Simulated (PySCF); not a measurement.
Two species compared at the same levels of theory.

First species: C4H10FNSi.
InChI=1S/C4H10FNSi/c5-3-1-4(2-3)6-7/h3-4,6H,1-2H2,7H3/t3-,4+

Second species: C2H6O2SSi.
Atom-mapped SMILES: `[O:1]=[C:2]([OH:3])[CH2:4][S:5][SiH3:6]` (hydrogens: H7 on O3; H8, H9 on C4; H10, H11, H12 on Si6)

Levels: PBE0/def2-SVPD for dipole moment, HOMO energy, LUMO energy, HOMO–LUMO gap, static isotropic polarisability and electronic spatial extent ⟨r²⟩ about the centre of nuclear charge; TDDFT PBE0/def2-SVPD for lowest singlet excitation; TDA PBE0/def2-SVPD for lowest triplet excitation (Tamm–Dancoff); GFN2-xTB for rotational constant A and rotational constant C. Geometries: GFN2-xTB. Each structure is a single optimised conformer of the isolated species, non-relativistic unless stated; the electronic structure was computed with PySCF and density fitting.

Dipoles, sizes and rotational constants follow the conformer. The torsions of the flexible species, by atom-mapped SMILES:
- `[F:1][C@H:2]1[CH2:3][C@@H:4]([NH:5][SiH3:6])[CH2:7]1`: C3–C4–N5–Si6 34°
- `[O:1]=[C:2]([OH:3])[CH2:4][S:5][SiH3:6]`: O1–C2–C4–S5 -40°, C2–C4–S5–Si6 49°, H–O3–C2–O1 1°

(1) Which of the two has the higher rotational constant C, and by how much?

(2) Which has the higher HOMO–LUMO gap?

(3) Which of the two has the higher LUMO energy, and by how much?

(4) Which has the higher rotational constant A?

(5) Which has the higher ⟨r²⟩?

(6) Which has the higher dipole moment?

(7) Which has the higher T1 energy?

(8) Which has the higher HOMO energy?

Answers

(1) The second: 1.233 GHz against 1.137 GHz, a difference of 0.096 GHz.

(2) The first: 7.13 eV against 6.19 eV, a difference of 0.94 eV.

(3) The first: 0.37 eV against -0.74 eV, a difference of 1.11 eV.

(4) The second: 4.086 GHz against 3.923 GHz, a difference of 0.163 GHz.

(5) The first: 1087 bohr² against 939 bohr², a difference of 148 bohr².

(6) The second: 2.65 D against 2.36 D, a difference of 0.29 D.

(7) The first: 5.52 eV against 4.51 eV, a difference of 1.01 eV.

(8) The first: -6.76 eV against -6.93 eV, a difference of 0.17 eV.

On the first: The vertical singlet–triplet gap S1 − T1 is 0.25 eV (TDDFT singlet less Tamm–Dancoff triplet; S1: HOMO→LUMO, weight 0.97; T1: HOMO→LUMO, weight 0.92). No computed singlet falls in the visible range (750 to 380 nm, 1.65 to 3.26 eV); S1 lies 2.51 eV above its blue end.

On the second: S1 lies 1.37 eV below the HOMO–LUMO gap; its leading configuration is HOMO→LUMO, weight 0.98. In wavenumbers S1 is 38900 cm⁻¹ (1 eV = 8065.54 cm⁻¹).

Run times: of two timed runs behind this (TDDFT PBE0/def2-SVPD; inputs of 12 to 17 atoms), the shorter took 43 s of wall time and the longer 71 s, on one thread of Arm Neoverse V2 (where recorded). Some hosts were shared with other jobs.
